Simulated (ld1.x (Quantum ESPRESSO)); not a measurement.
Pd: excitation energies, all-electron against TM

```
Element                 : palladium (Pd)
Generator               : ld1.x (Quantum ESPRESSO) 7.5
Type                    : norm-conserving Troullier–Martins (Kleinman–Bylander form)
Functional              : PBE
Relativity              : fully relativistic
Frozen core             : [Ar] 3d10
Valence charge          : 18
Reference configuration : 4s2 4p6 4d10 5s0 5p0
Partial waves           : 4s (bound): rc 1.05 bohr; 4p (bound): rc 1.00 bohr; 4d (bound): rc 1.80 bohr
Local potential         : all-electron potential smoothed inside 1.15 bohr (lloc = -1)
Core correction         : none
```

Open shells are filled in proportion to 2j + 1 (rel_dist='average').

Energies are relative to the spin-unpolarised reference configuration 4s2 4p6 4d10 5s0 5p0; without spin polarisation the order of configurations can differ from experiment.

```csv
valence configuration,charge,ΔE all-electron (eV),error AE − PS (meV)
4s2 4p6 4d9 5s0 5p0,+1,9.119,-0.1
4s2 4p6 4d8 5s0 5p0,+2,29.938,+1.2
4s2 4p6 4d7 5s0 5p0,+3,64.296,+11
4s2 4p6 4d9.5 5s0 5p0,+0.5,3.236,0.0
4s1 4p6 4d10 5s0 5p0,+1,91.551,-37
4s2 4p6 4d8 5s1 5p0,+1,13.644,+510
4s2 4p6 4d9 5s0 5p1,0,5.238,+17
```

Levels in the configuration 4s2 4p6 4d9 5s0 5p1:

| level | all-electron (eV) | pseudo (eV) |
| --- | --- | --- |
| 4s j=1/2 | -90.545 | -90.515 |
| 4p j=1/2 | -59.407 | -59.377 |
| 4p j=3/2 | -54.949 | -54.923 |
| 4d j=3/2 | -8.819 | -8.793 |
| 4d j=5/2 | -8.343 | -8.318 |
| 5p j=1/2 | -1.795 | -1.801 |
| 5p j=3/2 | -1.656 | -1.661 |

A Bessel basis up to 400 Ry misses an occupied level by 0.09 Ry, so cutoffs and ghosts were not judged.

The run behind this took 2.4 s of wall time on one thread (processor not recorded).
